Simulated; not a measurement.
Reaction (formal exchange of groups at the Si–F bond): `BC[SiH2]F` + `OBC(F)Cl` → `BC[SiH2]BO` + `FC(F)Cl`

Gas-phase electronic energies from the program, PBE0-D4/def2-TZVP geometries. CCSD(T)/CBS is the MP2 limit (def2-TZVPP, def2-QZVPP) plus CCSD(T) − MP2 in def2-TZVPP, frozen cores. DFT in def2-TZVPP. B3LYP here is the variant with VWN-RPA as its local correlation; programs differ in this. One conformer a species, not always the lowest.

`BC[SiH2]F`:

```xyz
10

B    -0.324    0.114    1.547
C     0.589   -0.303    0.383
Si   -0.175    0.126   -1.270
F     0.838   -0.354   -2.415
H    -1.162   -0.633    1.965
H    -0.249    1.211    2.020
H     0.749   -1.385    0.318
H     1.548    0.226    0.366
H    -0.359    1.588   -1.427
H    -1.455   -0.589   -1.486
```

`OBC(F)Cl`:

```xyz
8

O    -1.476    0.826   -0.338
B    -0.137    0.789   -0.305
C     0.592   -0.464    0.345
F    -0.301   -1.283    0.996
Cl    1.298   -1.354   -1.033
H    -1.880    0.057    0.083
H     0.490    1.686   -0.779
H     1.414   -0.255    1.030
```

`BC[SiH2]BO`:

Z-matrix (Å, degrees):
```
Si
C 1 1.915
B 1 2.533 2 37.0
B 1 2.025 2 112.6 3 128.0
H 1 1.489 2 110.0 3 -105.6
H 1 1.501 2 108.7 3 9.4
H 2 1.090 1 106.3 3 120.0
H 2 1.091 1 106.8 3 -120.3
H 3 1.199 1 109.3 2 114.2
H 3 1.199 1 106.5 2 -116.4
O 4 1.350 1 117.9 2 -8.8
H 4 1.205 1 122.5 2 172.0
H 11 0.962 4 114.0 1 -178.7
```

`FC(F)Cl`:

```xyz
5

F     0.846    0.253   -1.021
C    -0.035   -0.077   -0.074
F     0.447   -1.124    0.599
Cl   -0.266    1.282    1.024
H    -0.992   -0.334   -0.529
```

```
             level  ΔE (kJ/mol)
            PBE-D4        184.9
         r2SCAN-D4        203.5
           PBE0-D4        194.4
            r2SCAN        203.9
             B3LYP        214.0
    MP2/def2-TZVPP        223.7
SCS-MP2/def2-TZVPP        224.9
    CCSD/CBS(def2)        224.0
```

(1) What does CCSD(T)/CBS give? (Estimate.)

Largest T1 diagnostic among the species: 0.014.

## Answers

(1) The calculation gave: +219.4 kJ/mol. The listed levels differ from it by -34.5, -15.9, -25.0, -15.5, -5.4, 4.3, 5.5, 4.6 kJ/mol.

From PBE to PBE0 (25 % exact exchange), in def2-TZVPP and without D4, ΔE moves by +9.5 kJ/mol. In def2-TZVPP, CCSD(T) changes the Hartree–Fock value by −21.4 kJ/mol (the triples alone add −4.6 kJ/mol) and MP2 changes it by −10.2 kJ/mol.

CCSD(T)/CBS has its own doubt, a few kJ/mol and more with outer-core shells, so smaller differences from it don't rank the levels.

Wall times of runs on species here (5 to 13 atoms): PBE-D4/def2-TZVPP single point (4 runs), 1.6 to 3 s each on 2 to 4 threads; PBE0-D4/def2-TZVPP single point (4 runs), 1.6 to 3.6 s each on 2 to 4 threads; r2SCAN-D4/def2-TZVPP single point (4 runs), 3.5 to 6.5 s each on 2 to 4 threads; PBE0-D4/def2-TZVP relaxation (4 runs), 13 to 47 s each on 2 to 4 threads; PBE0-D4/def2-TZVP vibrational analysis (3 runs), 28 s to 2.3 min each on 2 threads; CCSD(T)/def2-TZVPP single point (4 runs), 12 s to 3.1 min each on 2 to 4 threads. They ran on Arm Neoverse V1 or Arm Neoverse V2 (where recorded). Some hosts were shared with other jobs. The program was a development build.
